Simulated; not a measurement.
All-electron atom: Mn4+ in [Ar] 3d2 4f1 (not the ground configuration).

Method: scalar-relativistic Kohn-Sham, LDA (Slater exchange, Perdew-Wang correlation), spin-polarised, spherical densities, finite nucleus; open shells are filled with parallel spins first; Fermi nuclear charge, rms radius 3.7057 fm; computed with a radial shooting solver on a logarithmic mesh with Libxc functionals.

Energy parts (hartree):
| part | energy |
|---|---|
| total | -1150.38793 |
| kinetic | 1162.74265 |
| electron-nucleus | -2693.46749 |
| Hartree | 427.79793 |
| exchange-correlation | -47.46102 |

Orbitals (lengths in bohr, moments of r in powers of bohr; <r^-3> diverges for s and p1/2; r(90%) holds 90 % of the orbital's charge):
orbital  occ.  eigenvalue (hartree)      <r>  r(90%)   <r^-3>
1s up       1             -238.4948  0.06102   0.109        -
1s down     1             -238.4947  0.06102   0.109        -
2s up       1             -30.13749   0.2802   0.434        -
2s down     1             -30.08775   0.2799   0.434        -
2p up       3             -25.99459   0.2475   0.406    416.9
2p down     3             -25.95612   0.2472   0.405    417.9
3s up       1              -5.76261   0.8218    1.22        -
3s down     1              -5.66139   0.8237    1.22        -
3p up       3              -4.59349   0.8515    1.29    58.33
3p down     3              -4.49397   0.8541    1.30    57.77
3d up       2              -2.75299   0.9076    1.47    6.005
3d down     0              -2.65288   0.9143    1.48    5.941
4f up       1              -0.71839    3.308    4.86  0.07270
4f down     0              -0.66205    3.445    5.11  0.06648

The highest occupied level is 4f up at -19.548 eV. The configuration is held as typed, so some empty levels lie below it. Spin moment in Bohr magnetons: 3. The electron density at the nucleus is 1.319e+04 e/bohr^3 (large components only). The density falls to 0.001 e/bohr^3 at r = 4.17 bohr.

Run time: the calculation behind this took 0.17 s on one thread (processor not recorded).
